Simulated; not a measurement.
Reactions of C3H7FOSi, SMILES `C=C[SiH](F)OC`.

Isolated molecules relaxed with PBE0-D4/def2-TZVP; ΔE leaves out vibrations. CCSD(T)/CBS is the MP2 limit (def2-TZVPP, def2-QZVPP) plus CCSD(T) − MP2 in def2-TZVPP, frozen cores. This one scheme is used for every species. Functionals use def2-TZVPP. B3LYP here is the variant with VWN-RPA as its local correlation; programs differ in this. Each species was taken in one conformer, which may not be the lowest.

```
                                                            reaction  CCSD/CBS(def2) (kJ/mol)  PBE-D4 (kJ/mol)  ωB97X-V (kJ/mol)  B3LYP-D4 (kJ/mol)  CCSD(T)/CBS(def2) (kJ/mol)
                    `C=C[SiH](F)OC` + `BO` → `BO[SiH](F)C=C` + CH₃OH                        6               12                10                 10                           8
           `C=C[SiH](F)OC` + `O[SiH3]` → `CO[SiH](F)O[SiH3]` + `C=C`                     -136             -117              -130               -133                        -133
      `C=C[SiH](F)OC` + `S[SiH2]Cl` → `C=C[SiH](F)S[SiH2]Cl` + CH₃OH                       42               24                40                 38                          38
                       `C=C[SiH](F)OC` + NH₃ → `CO[SiH](N)F` + `C=C`                      -67              -57               -65                -65                         -65
                                `C=C[SiH](F)OC` → `C=COC` + `F[SiH]`                      368              339               365                352                         368
        `C=C[SiH](F)OC` + `N[SiH2]F` → `C=C[SiH](F)N[SiH2]F` + CH₃OH                       37               33                37                 37                          36
                                 `C=C[SiH](F)OC` → `CO[Si]F` + `C=C`                      142              129               148                131                         143
`C=C[SiH](F)OC` + `CO[SiH](O)F` → `C=C[Si@@H](OC)O[Si@H](F)OC` + H–F                       15               16                18                 12                          13
                                `C=C[SiH](F)OC` → `C=CF` + `CO[SiH]`                      418              382               411                396                         417
                              `C=C[SiH](F)OC` → `C/C([SiH3])=C(/O)F`                      310              251               281                290                         303
```

Largest T1 diagnostic: 0.015, for `CO[SiH]`.

Wall times of runs on species here (2 to 21 atoms): PBE0-D4/def2-TZVPP single point (22 runs), 0.15 to 19 s each on 2 to 4 threads, plus one NVIDIA H100 GPU for 6 of the runs; wB97X-V/def2-TZVPP single point (22 runs), 0.4 to 21 s each on 2 to 4 threads, plus one NVIDIA H100 GPU for 6 of the runs; MP2/def2-QZVPP single point (16 runs), 4.3 to 31 s each on 2 to 4 threads, plus one NVIDIA H100 GPU for 6 of the runs; PBE0-D4/def2-TZVP vibrational analysis (15 runs), 1.2 s to 2.3 min each on 2 to 4 threads. They ran on AMD EPYC 7R13 or Arm Neoverse V1 (where recorded). Some hosts and some GPUs were shared, so the times are rough. The program was a development build.
